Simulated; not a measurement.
Program: an electronic-structure code.

input.yaml

```yaml
crystal:
  periodic: [false, false, false]
  atoms:
    - { symbol: Al, position_ang: [-0.0822, 1.1837, 0.571] }
    - { symbol: O, position_ang: [0.5934, -0.8256, 0.0578] }
    - { symbol: C, position_ang: [0.3287, -1.5539, -1.1127] }
    - { symbol: O, position_ang: [1.0372, 1.9551, 1.4821] }
    - { symbol: O, position_ang: [-1.015, 1.7061, -0.6646] }
    - { symbol: H, position_ang: [-0.2999, -1.013, 0.9413] }
    - { symbol: Cl, position_ang: [-1.5217, -0.4061, 2.0448] }
    - { symbol: H, position_ang: [0.9731, -1.1765, -1.9093] }
    - { symbol: H, position_ang: [-0.7133, -1.4624, -1.4309] }
    - { symbol: H, position_ang: [0.5621, -2.6089, -0.9314] }
    - { symbol: H, position_ang: [1.6794, 1.9478, 2.1757] }
    - { symbol: H, position_ang: [-1.5418, 2.2536, -1.2238] }
magnetization:
  spin_polarized: true
basis:
  gaussian: { orbitals: STO-3G }
hamiltonian:
  xc: pbe
  dispersion: d4
md:
  timestep: 0.5
  n_steps: 25
  ensemble: nve
  temperature: 300.0
  initial_velocities: maxwell_boltzmann
  seed: 168591
  friction: 0.01
```

Launched with:

```bash
$ dft run input.yaml --threads 1 --pin off --max-ram 2048MiB --backend cpu --events-out ev --progress --plain --runs-dir out
```

Q: What does the program answer?

A: The program refused the input.

```
Error: invalid value for `md.friction`: only applies to ensemble: nvt_langevin or npt_langevin — drop it or switch ensemble
```

Timing: the PBE-D4/STO-3G dynamics run behind this (12 atoms in its input) lasted 0.02 s of wall time on one thread of Arm Neoverse V2. The host was shared, and the program was a development build.
